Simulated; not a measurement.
Reactions of `CC(F)(F)C(F)CF`.

Gas-phase electronic energies from the program, PBE0-D4/def2-TZVP geometries. CBS: MP2 limit from def2 TZ/QZ plus the TZ coupled-cluster correction, frozen cores. This one scheme is used for every species, atoms too. DFT in def2-TZVPP. No spin–orbit coupling; open shells (•) take unrestricted orbitals. Spin–orbit coupling would lower the free atoms: a little for C, F. def2 core potentials past Kr. Bonds to Sn are less sure, by a few kJ/mol each and by 10 to 20 or more in all where they break to atoms, as the def2 sets lack core-valence functions. One conformer a species, not always the lowest.

```csv
reaction,CCSD(T)/CBS(def2) (kJ/mol)
`CC(F)(F)C(F)CF` → 4 C• + 4 F• + 6 H•,5628
`CC(F)(F)C(F)CF` → `FCC(CF)C(F)F`,?
`CC(F)(F)C(F)CF` + `C=C(C)F` → `C/C(F)=C/CF` + `CC(F)(F)CF`,?
`CC(F)(F)C(F)CF` → `CC(F)(F)CC(F)F`,?
`CC(F)(F)C(F)CF` + `[SH][SnH3]` → `FC[S][SnH3]` + `CC(F)(F)CF`,18
`CC(F)(F)C(F)CF` → `C[C@H](F)[C@H](F)C(F)F`,11
`CC(F)(F)C(F)CF` → `CC(F)C(F)(F)CF`,0
`CC(F)(F)C(F)CF` → `FCCC(F)(F)CF`,12
`CC(F)(F)C(F)CF` + H₂ → `CC(F)(F)CF` + `CF`,-45
`CC(F)(F)C(F)CF` → `F[C]F` + `CC(F)CF`,261
```

**Question.** Fill in the missing values. (Estimate.)

**Answer.** The calculation gave: `CC(F)(F)C(F)CF` → `FCC(CF)C(F)F`: +17.5 kJ/mol; `CC(F)(F)C(F)CF` + `C=C(C)F` → `C/C(F)=C/CF` + `CC(F)(F)CF`: +0.2 kJ/mol; `CC(F)(F)C(F)CF` → `CC(F)(F)CC(F)F`: -47.6 kJ/mol.

Largest T1 diagnostic: 0.017, for `F[C]F`.

Wall-clock times of runs on species here (2 to 14 atoms): PBE0-D4/def2-TZVPP single point (15 runs), 0.05 to 17 s each on 2 to 4 threads, plus one NVIDIA H100 GPU for 6 of the runs; PBE0-D4/def2-TZVP vibrational analysis (13 runs), 0.15 s to 4.8 min each on 2 to 4 threads, plus one NVIDIA H100 GPU for 5 of the runs. They ran on various AMD EPYC and Arm Neoverse processors (where recorded). Some hosts and some GPUs were shared with other jobs. The program was a development build.
